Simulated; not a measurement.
`C[O][W]([OH])([F])([O]C)([O]C)[O]C` and `C[O][W]([OH])([OH])([O]C)([O]C)[O]C` differ in one atom or group.

PBE0-D4/def2-TZVP geometries, multiplicity 1. Each molecule was computed in one conformer, which needn't be the lowest.

Elements past krypton have def2 core potentials.

```csv
property,`C[O][W]([OH])([F])([O]C)([O]C)[O]C`
size of the dipole moment (B3LYP/def2-TZVPP) / D,1.63
HOMO–LUMO gap (PBE/def2-TZVPP) / eV,3.96
LUMO energy (ωB97M-V/def2-TZVPP) / eV,0.34
LUMO energy (B3LYP/def2-TZVPP) / eV,-1.91
HOMO energy (PBE/def2-TZVPP) / eV,-6.30
HOMO energy (ωB97M-V/def2-TZVPP) / eV,-10.21
```

**Question.** Give the same properties after the change, and the shifts. (An estimate is asked.)

**Answer.** Computed: 
```tsv
property	`C[O][W]([OH])([OH])([O]C)([O]C)[O]C`	shift
size of the dipole moment (B3LYP/def2-TZVPP) / D	0.86	-0.77
HOMO–LUMO gap (PBE/def2-TZVPP) / eV	3.98	0.02
LUMO energy (ωB97M-V/def2-TZVPP) / eV	0.53	0.19
LUMO energy (B3LYP/def2-TZVPP) / eV	-1.69	0.22
HOMO energy (PBE/def2-TZVPP) / eV	-6.10	0.20
HOMO energy (ωB97M-V/def2-TZVPP) / eV	-9.98	0.23
```

Dipoles are sizes alone; their direction can turn.

B3LYP here is the variant with VWN-RPA as its local correlation; programs differ in this.

Positive LUMOs are unbound, so they and the gaps depend on the basis.

Wall-clock times of runs on species here (24 to 25 atoms): PBE0-D4/def2-TZVPP single point (2 runs), 3.5 to 6 s each; PBE0-D4/def2-TZVP relaxation (2 runs), 55 s to 5.6 min each. They ran on one NVIDIA H100 GPU, with 4 to 11 threads of AMD EPYC 7R13 (where recorded). Some hosts and some GPUs were shared with other jobs. The program was a development build.
